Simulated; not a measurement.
A nudged elastic band was laid between two geometries of C2H4Zn (7 atoms, charge 0, multiplicity 1).

Theory: RKS B3LYP-D4/def2-SVP.

* movable images: 7
* climbing image: yes
* spring: 5.0 eV/Å²
* optimiser: quadratic models (default)
* start path: through a guess of the saddle point
* force threshold: 0.05 eV/Å
* iteration limit: 60
* end points: relaxed

Image 0:

```xyz
7
Properties=species:S:1:pos:R:3
C -0.746 0.459 -0.546
C 0.311 0.417 0.266
Zn 1.362 -2.701 0.793
H -1.769 0.401 -0.162
H -0.634 0.544 -1.632
H 0.201 0.335 1.352
H 1.335 0.476 -0.116
```

Image 8:

```xyz
7
Properties=species:S:1:pos:R:3
C -0.542 0.371 -0.128
C 0.652 -0.232 0.548
Zn 0.974 -2.230 0.252
H -1.497 -0.116 0.130
H -0.503 0.516 -1.226
H -0.586 1.402 0.290
H 1.563 0.220 0.088
```

**Question.** What changes between the two ends?

**Answer.** Bonds broken: C2–H6. Bonds formed: C1–H6, C2–Zn3. C2H4 + Zn becomes C2H4Zn.

**Question.** What energy profile does the band end with?

**Answer.** The run converged. The highest image is number 5 of 0 to 8, 3.14 eV above the first end and 0.71 eV above the last; the last end lies 2.43 eV above the first. A vibrational analysis at the climbing image gives one clearly imaginary mode, 1200i cm⁻¹: a first-order saddle point. The orbitals stay closed-shell, which can raise the energy where a bond breaks towards radicals; this wasn't checked here.

```
image  path coordinate (Å)  energy (eV)  C2–H6 (Å)  C1–H6 (Å)  C2–Zn3 (Å)
    0                 0.00         0.00       1.09       2.12        3.33
    1                 0.32         0.04       1.09       2.10        3.04
    2                 0.65         0.45       1.08       1.98        2.85
    3                 0.98         1.38       1.09       1.79        2.67
    4                 1.30         2.55       1.15       1.55        2.51
    5                 1.63         3.14       1.33       1.28        2.36
    6                 2.03         2.77       1.71       1.14        2.15
    7                 2.43         2.48       1.97       1.12        2.06
    8                 2.84         2.43       2.07       1.11        2.05
```

**Question.** What is the geometry of the highest image?

**Answer.** 
```xyz
7
Properties=species:S:1:pos:R:3
C -0.617 0.316 -0.359
C 0.515 -0.112 0.373
Zn 1.229 -2.338 0.669
H -1.618 -0.022 -0.054
H -0.594 0.849 -1.328
H -0.272 0.895 0.732
H 1.418 0.344 -0.078
```

**Question.** What are the harmonic wavenumbers there?

**Answer.** 1200i, 142, 240, 263, 930, 1036, 1098, 1230, 1253, 1313, 1499, 2227, 3011, 3032, 3131 cm⁻¹.

The band took 12 iterations and roughly 4 core-minutes.

Time of the run: 4.2 min on 1 thread of Arm Neoverse V2, with other jobs on the host, peak memory 0.17 GiB.
